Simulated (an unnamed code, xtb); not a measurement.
Molecule: BHI, net charge -1, singlet state. SMILES: I[BH-]
Coordinates optimised at B3LYP-D3(BJ)/def2-TZVP (unnamed code):
```xyz
3

B     -1.0393    -1.8854     0.4400
H     -1.9445    -1.6313    -0.3611
I      0.1347     0.2087    -0.0347
```
Charge -1, spin multiplicity 1.

Harmonic wavenumbers from GFN2-xTB (xtb, at its own minimum), cm⁻¹: 323, 958, 2061.

**Question.** Give the harmonic wavenumbers at B3LYP-D3(BJ)/def2-TZVP (unnamed code, finite differences of forces, unscaled).

**Answer.** 291, 856, 2273 cm⁻¹. Zero-point energy 4.9 kcal/mol.

**Question.** From these and the geometry, give the ideal-gas thermochemistry at 298.15 K and 1 atm (rigid rotor, harmonic oscillator).

**Answer.** Point group Cs, rotational symmetry number 1. Rotational constants 362.5, 7.756, 7.594 GHz. S(trans) 40.69, S(rot) 20.25, S(vib) 1.63, S(elec, spin only) 0.00, S 62.6 cal/(mol K). H(298) - H(0) 2.68 kcal/mol; G - E(el) -11.1 kcal/mol.
